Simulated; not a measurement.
All-electron atom: neutral roentgenium in [Rn] 5f14 6d10 7s1 (a chosen configuration; the ground configuration is not known).

All-electron calculation, non-relativistic Kohn-Sham, exchange-only B88, spin-polarised, spherical densities, point nucleus; open shells are filled with parallel spins first (spin-orbit coupling, left out, can overturn this in heavy ions); relativity is left out, which matters for an element this heavy. Program: a radial shooting solver on a logarithmic mesh with Libxc functionals.

Energy parts (hartree):
| part | energy |
|---|---|
| total | -40076.4179 |
| kinetic | 40076.4179 |
| electron-nucleus | -95030.6415 |
| Hartree | 15464.7897 |
| exchange | -586.9840 |

Orbitals (lengths in bohr, moments of r in powers of bohr; <r^-3> diverges for s and p1/2; r(90%) holds 90 % of the orbital's charge):
| orbital | occ. | eigenvalue (hartree) | <r^-3> | <r^4> | <r^2> | r(90%) |
|---|---|---|---|---|---|---|
| 1s up | 1 | -5451.981 | - | 1.536e-07 | 0.0002472 | 0.0242 |
| 1s down | 1 | -5451.980 | - | 1.536e-07 | 0.0002472 | 0.0242 |
| 2s up | 1 | -982.3455 | - | 0.00002333 | 0.003743 | 0.0865 |
| 2s down | 1 | -982.3456 | - | 0.00002333 | 0.003743 | 0.0865 |
| 2p up | 3 | -956.3202 | 50550 | 0.00001430 | 0.002735 | 0.0766 |
| 2p down | 3 | -956.3202 | 50550 | 0.00001430 | 0.002735 | 0.0766 |
| 3s up | 1 | -263.6063 | - | 0.0007080 | 0.02193 | 0.202 |
| 3s down | 1 | -263.6063 | - | 0.0007080 | 0.02193 | 0.202 |
| 3p up | 3 | -250.3280 | 11900 | 0.0006027 | 0.01982 | 0.194 |
| 3p down | 3 | -250.3280 | 11900 | 0.0006027 | 0.01982 | 0.194 |
| 3d up | 5 | -225.4872 | 2211 | 0.0003700 | 0.01474 | 0.173 |
| 3d down | 5 | -225.4872 | 2211 | 0.0003700 | 0.01474 | 0.173 |
| 4s up | 1 | -73.70300 | - | 0.01197 | 0.09242 | 0.406 |
| 4s down | 1 | -73.70293 | - | 0.01197 | 0.09242 | 0.406 |
| 4p up | 3 | -67.16942 | 3363 | 0.01184 | 0.09106 | 0.406 |
| 4p down | 3 | -67.16937 | 3363 | 0.01184 | 0.09106 | 0.406 |
| 4d up | 5 | -54.87996 | 587.8 | 0.01121 | 0.08650 | 0.403 |
| 4d down | 5 | -54.87993 | 587.8 | 0.01121 | 0.08650 | 0.403 |
| 4f up | 7 | -37.55973 | 166.4 | 0.009051 | 0.07376 | 0.383 |
| 4f down | 7 | -37.55971 | 166.4 | 0.009051 | 0.07376 | 0.383 |
| 5s up | 1 | -17.61646 | - | 0.1712 | 0.3522 | 0.787 |
| 5s down | 1 | -17.61639 | - | 0.1712 | 0.3522 | 0.787 |
| 5p up | 3 | -14.76931 | 940.5 | 0.1926 | 0.3708 | 0.812 |
| 5p down | 3 | -14.76922 | 940.5 | 0.1926 | 0.3708 | 0.812 |
| 5d up | 5 | -9.59767 | 146.7 | 0.2546 | 0.4180 | 0.874 |
| 5d down | 5 | -9.59754 | 146.8 | 0.2546 | 0.4180 | 0.874 |
| 5f up | 7 | -3.00719 | 30.99 | 0.5284 | 0.5657 | 1.05 |
| 5f down | 7 | -3.00708 | 30.99 | 0.5284 | 0.5657 | 1.05 |
| 6s up | 1 | -2.58933 | - | 3.564 | 1.583 | 1.68 |
| 6s down | 1 | -2.59002 | - | 3.553 | 1.581 | 1.68 |
| 6p up | 3 | -1.66982 | 174.4 | 5.334 | 1.901 | 1.86 |
| 6p down | 3 | -1.66999 | 174.7 | 5.286 | 1.895 | 1.86 |
| 6d up | 5 | -0.28278 | 15.34 | 28.25 | 3.848 | 2.78 |
| 6d down | 5 | -0.27558 | 15.76 | 25.29 | 3.693 | 2.71 |
| 7s up | 1 | -0.13121 | - | 454.3 | 16.34 | 5.69 |
| 7s down | 0 | -0.09559 | - | 503.7 | 16.70 | 5.80 |

The highest occupied level is 7s up at -3.570 eV. Virial ratio -V/T = 2.00000. Spin moment in Bohr magnetons: 1. The electron density at the nucleus is 9.933e+05 e/bohr^3. The spin density at the nucleus is 14.48 e/bohr^3 (1s 0.03, 2s 0.01, 3s 0.01, 4s 0.00, 5s -0.02, 6s -0.02, 7s 14.47). Summed over all electrons, <r^2> = 86.59 bohr^2, which gives a Langevin (diamagnetic) susceptibility term of -68.6 x 10^-6 cm^3/mol. The density falls to 0.001 e/bohr^3 at r = 4.60 bohr.

Timing: the run behind this took 0.32 s on one thread (processor not recorded).
